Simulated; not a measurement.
Harmonic frequencies (cm⁻¹) at PBE0-D4/def2-TZVP from the program: 173, 203, 367, 492, 761, 869, 995, 1193, 1345, 2364, 2601, 2682.

Which molecule is it?
A. `FB1C=C1`
B. `FC1=CB1`
C. `BC#CF`
D. `C#CBF`

C.

Wall times of runs on species here: PBE0-D4/def2-TZVP vibrational analysis (4 runs), 20 to 44 s each. They ran on 2 threads of various AMD EPYC and Arm Neoverse processors (where recorded). Some shared hosts; development build.
